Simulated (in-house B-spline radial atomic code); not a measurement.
# Ionising neutral einsteinium with different functionals

Computed with a radial B-spline atomic code at the basis-set limit: four-component Dirac-Coulomb Hamiltonian, Fermi nucleus of rms radius 5.85048 fm, spin-restricted, spherical fractional occupations for the functionals. The ionisation energy is the difference of two self-consistent energies, [Rn] 5f11 7s2 → [Rn] 5f11 7s1, without Breit or QED terms; ε is the level of the shell that loses the electron (mean over j).

Hybrids are left out here: with spherical fractional occupations of an open shell their exact exchange keeps a self-interaction that integer-occupation calculations don't have.

```tsv
method	rung	ΔSCF (eV)	-ε(7s) (eV)
LDA VWN5	LDA	6.93	4.22
relativistic LDA	LDA	6.90	4.20
LDA PW92	LDA	?	?
LDA exchange-only	LDA	?	?
PBE	GGA	6.67	4.02
PBEsol	GGA	6.70	4.05
BLYP	GGA	6.66	3.94
RPBE	GGA	6.55	3.93
PW91	GGA	6.72	4.06
BP86	GGA	6.86	4.19
AM05	GGA	6.64	3.98
OLYP	GGA	6.27	3.66
```

(1) What does LDA exchange-only give?

(2) What does LDA PW92 give?

(3) How do they compare with the NIST value?

## Answers

(1) ΔSCF 6.03 eV, and -ε(7s) = 3.36 eV.

(2) ΔSCF 6.93 eV, and -ε(7s) = 4.22 eV.

(3) NIST lists 6.368 eV (measured, ground level to ground level). Errors run from -0.34 to +0.57 eV; OLYP is closest (-0.09 eV), but part of that can be cancellation, since the calculations leave out Breit-QED terms, spin polarisation, the choice among j levels, multiplet and fine-structure energies.

Time and hardware: 12 timed runs behind this took 3.6 to 4 s of wall time each (median 3.8 s), on one thread (processor not recorded).
